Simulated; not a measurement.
Input (r2SCANh/def2-TZVPD):

Input:
```yaml
crystal:
  periodic: [false, false, false]
  atoms:
    - {symbol: B, position_ang: [-0.00000000, -0.00000000, -0.58802649]}
    - {symbol: N, position_ang: [0.00000000, 0.00000000, 0.67320422]}
    - {symbol: H, position_ang: [-0.00000000, -0.00000000, -1.77229711]}
basis:
  gaussian:
    orbitals: def2-TZVPD
hamiltonian:
  xc: {name: r2SCANh}
total_charge: -1
output: {forces: true}
```

End of the output:

```
integrals: 0.01 GiB planned
395 factors; their error is unknown
mean field: 0.17 GiB planned
mean field evaluation 1: about -2180.9630 eV, gradient 1.3e1 eV
mean field evaluation 2: about -2179.6801 eV, gradient 2.7e1 eV
mean field evaluation 4: about -2181.4345 eV, gradient 1.0e0 eV
mean field evaluation 8: about -2181.4380 eV, gradient 1.3e-1 eV
mean field evaluation 16: about -2181.4380 eV, gradient 4.8e-6 eV
mean field -2181.43802253 eV, -80.1663686963 hartree, gradient 4.8e-6 eV, S^2 0.000000; 0 other end points of the search recorded, 0 dependent functions left out
the calculation of the forces begins
reference -2181.43803603 eV, -80.1663691923 hartree; 7, 7 occupied and 76, 76 virtual orbitals, 395 factors
Total energy: -2181.43803603 eV, -80.1663691923 hartree
Atom 0 at    -0.000000    -0.000000    -0.588026 Å, force     0.000000     0.000000    -0.008452 eV/Å
Atom 1 at     0.000000     0.000000     0.673204 Å, force    -0.000000    -0.000000     0.081279 eV/Å
Atom 2 at    -0.000000    -0.000000    -1.772297 Å, force    -0.000000    -0.000000    -0.072827 eV/Å
Dipole moment:    -0.000000    -0.000000    -0.505856 e Å
```
